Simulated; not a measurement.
Relaxation of [InCl2]+ (start shape: bent 150). Method: PBE/def2-TZVP with def2 ECPs, restricted.

Input:
```yaml
crystal:
  periodic: [false, false, false]
  atoms:
    - { symbol: In, position_ang: [0.0, 0.0, -0.4384] }
    - { symbol: Cl, position_ang: [2.4541, 0.0, 0.2192] }
    - { symbol: Cl, position_ang: [-2.4541, 0.0, 0.2192] }
basis:
  gaussian: { orbitals: def2-TZVP }
hamiltonian:
  xc: pbe
total_charge: 1
magnetization:
  spin_polarized: false
relax:
  f_tol: 0.004
  max_steps: 150
  escape_saddle: false
```

Output:

```
[...]
integrals: 0.05 GiB planned
900 factors; their error is unknown
mean field: 0.32 GiB planned
mean field evaluation 1: about -30192.9806 eV, gradient 5.7e1 eV
mean field evaluation 2: about -30087.2321 eV, gradient 1.8e2 eV
mean field evaluation 4: about -30202.2782 eV, gradient 1.5e1 eV
mean field evaluation 8: about -30202.9502 eV, gradient 9.9e-2 eV
mean field evaluation 16: about -30202.9454 eV, gradient 2.9e-5 eV
mean field -30202.94540135 eV, -1109.9377712080 hartree, gradient 2.6e-5 eV, S^2 0.000000; 0 other end points of the search recorded, 0 dependent functions left out
the calculation of the forces begins
reference -30202.94543996 eV, -1109.9377726270 hartree; 27, 27 occupied and 97, 97 virtual orbitals, 900 factors
relax step   1: F+E_penalty+E_count = -30202.94540135 eV  Δ(F+E_penalty+E_count) = +0.000e0 eV  max|allowed force component| = 2.323e0 eV/Å  Δτ_max = 0.0000 Å  (38 SCF iters, accepted)
these checks for a lower state are left out or cut short: starts, cluster_reference, orbital_swaps, neighbouring_geometries, increment
integrals: 0.05 GiB planned
900 factors; their error is unknown
mean field: 0.33 GiB planned
mean field evaluation 32: about -30203.8970 eV, gradient 3.6e-4 eV
mean field -30203.89697101 eV, -1109.9727407478 hartree, gradient 1.4e-5 eV, S^2 0.000000; 0 other end points of the search recorded, 0 dependent functions left out
the calculation of the forces begins
reference -30203.89700769 eV, -1109.9727420959 hartree; 27, 27 occupied and 97, 97 virtual orbitals, 900 factors
relax step   2: F+E_penalty+E_count = -30203.89697101 eV  Δ(F+E_penalty+E_count) = -9.516e-1 eV  max|allowed force component| = 1.119e0 eV/Å  Δτ_max = 0.1950 Å  (35 SCF iters, accepted)
these checks for a lower state are left out or cut short: starts, cluster_reference, orbital_swaps, neighbouring_geometries, increment
integrals: 0.05 GiB planned
900 factors; their error is unknown
mean field: 0.34 GiB planned
mean field -30204.04455843 eV, -1109.9781644855 hartree, gradient 2.5e-5 eV, S^2 0.000000; 0 other end points of the search recorded, 0 dependent functions left out
the calculation of the forces begins
reference -30204.04459417 eV, -1109.9781657992 hartree; 27, 27 occupied and 97, 97 virtual orbitals, 900 factors
relax step   3: F+E_penalty+E_count = -30204.04455843 eV  Δ(F+E_penalty+E_count) = -1.476e-1 eV  max|allowed force component| = 1.124e0 eV/Å  Δτ_max = 0.1889 Å  (33 SCF iters, accepted)
these checks for a lower state are left out or cut short: starts, cluster_reference, orbital_swaps, neighbouring_geometries, increment
integrals: 0.05 GiB planned
900 factors; their error is unknown
mean field: 0.33 GiB planned
mean field -30204.12336077 eV, -1109.9810604182 hartree, gradient 6.2e-6 eV, S^2 0.000000; 0 other end points of the search recorded, 0 dependent functions left out
the calculation of the forces begins
reference -30204.12339687 eV, -1109.9810617448 hartree; 27, 27 occupied and 97, 97 virtual orbitals, 900 factors
relax step   4: F+E_penalty+E_count = -30204.12336077 eV  Δ(F+E_penalty+E_count) = -7.880e-2 eV  max|allowed force component| = 1.280e-1 eV/Å  Δτ_max = 0.1040 Å  (29 SCF iters, accepted)
these checks for a lower state are left out or cut short: starts, cluster_reference, orbital_swaps, neighbouring_geometries, increment
integrals: 0.05 GiB planned
900 factors; their error is unknown
mean field: 0.33 GiB planned
mean field -30204.12447481 eV, -1109.9811013585 hartree, gradient 2.1e-5 eV, S^2 0.000000; 0 other end points of the search recorded, 0 dependent functions left out
the calculation of the forces begins
reference -30204.12451086 eV, -1109.9811026834 hartree; 27, 27 occupied and 97, 97 virtual orbitals, 900 factors
relax step   5: F+E_penalty+E_count = -30204.12447481 eV  Δ(F+E_penalty+E_count) = -1.114e-3 eV  max|allowed force component| = 5.113e-3 eV/Å  Δτ_max = 0.0088 Å  (28 SCF iters, accepted)
these checks for a lower state are left out or cut short: starts, cluster_reference, orbital_swaps, neighbouring_geometries, increment
integrals: 0.05 GiB planned
900 factors; their error is unknown
mean field: 0.33 GiB planned
mean field evaluation 64: about -30204.1245 eV, gradient 4.1e-5 eV
mean field -30204.12447831 eV, -1109.9811014871 hartree, gradient 4.1e-5 eV, S^2 0.000000; 0 other end points of the search recorded, 0 dependent functions left out
the calculation of the forces begins
reference -30204.12451436 eV, -1109.9811028119 hartree; 27, 27 occupied and 97, 97 virtual orbitals, 900 factors
relax step   6: F+E_penalty+E_count = -30204.12447831 eV  Δ(F+E_penalty+E_count) = -3.499e-6 eV  max|allowed force component| = 3.000e-4 eV/Å  Δτ_max = 0.0013 Å  (20 SCF iters, accepted)
integrals: 0.05 GiB planned
900 factors; their error is unknown
mean field: 0.33 GiB planned
mean field -30204.12447831 eV, -1109.9811014871 hartree, gradient 4.1e-5 eV, S^2 0.000000; 1 other end points of the search recorded, 0 dependent functions left out
the calculation of the forces begins
reference -30204.12451436 eV, -1109.9811028119 hartree; 27, 27 occupied and 97, 97 virtual orbitals, 900 factors
Total energy: -30204.12451436 eV, -1109.9811028119 hartree
Atom 0 at    -0.000000     0.000000     0.000142 Å, force     0.000000     0.000000    -0.000272 eV/Å
Atom 1 at     2.223902     0.000000    -0.000071 Å, force    -0.000300    -0.000000     0.000136 eV/Å
Atom 2 at    -2.223902    -0.000000    -0.000071 Å, force     0.000300     0.000000     0.000136 eV/Å
Dipole moment:     0.000000    -0.000000     0.000106 e Å
```

Vibrations at the relaxed geometry, end of the output:

```
reference -30204.12445815 eV, -1109.9811007460 hartree; 27, 27 occupied and 97, 97 virtual orbitals, 900 factors
these checks for a lower state are left out or cut short: stability, starts, cluster_reference, orbital_swaps, neighbouring_geometries, increment
integrals: 0.05 GiB planned
900 factors; their error is unknown
mean field: 0.33 GiB planned
mean field -30204.12442317 eV, -1109.9810994607 hartree, gradient 2.0e-6 eV, S^2 0.000000; 0 other end points of the search recorded, 0 dependent functions left out
the calculation of the forces begins
reference -30204.12445922 eV, -1109.9811007853 hartree; 27, 27 occupied and 97, 97 virtual orbitals, 900 factors
Total energy: -30204.12451436 eV, -1109.9811028119 hartree
Atom 0 at     0.000000     0.000000     0.000142 Å, force     0.000000    -0.000000    -0.000266 eV/Å
Atom 1 at     2.223902     0.000000    -0.000071 Å, force    -0.000301     0.000000     0.000133 eV/Å
Atom 2 at    -2.223902     0.000000    -0.000071 Å, force     0.000301     0.000000     0.000133 eV/Å
Dipole moment:    -0.000000    -0.000000     0.000105 e Å
Vibrations: 87.97 87.97 362.97 478.60 cm⁻¹, zero-point energy 0.063078 eV
```

Outcome: the intended bonds are there, in a shape that is linear; minimum. Bonds are judged by distance (1.2 times the sum of covalent radii, 1.32 for bridging hydrogen, 1.5 where pieces are held stiffly; atoms across a flat four-ring of two O, N, S or halogen bridges, and doubly bridged s-block atoms, are not joined).
